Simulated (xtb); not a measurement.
xtb input:

```bash
xtb mol.xyz --gfn 2 --sp --chrg 0 --uhf 1
```
mol.xyz:
```
3

B     -0.63997598    -0.46592118    -0.04260013
Br    -0.74773772     1.20691781    -0.91323489
Br     0.83916286    -1.14035765     0.91932062
```

Task: Which total energy does the run end on?

Result: -9.37026 Eh (GFN2-xTB).
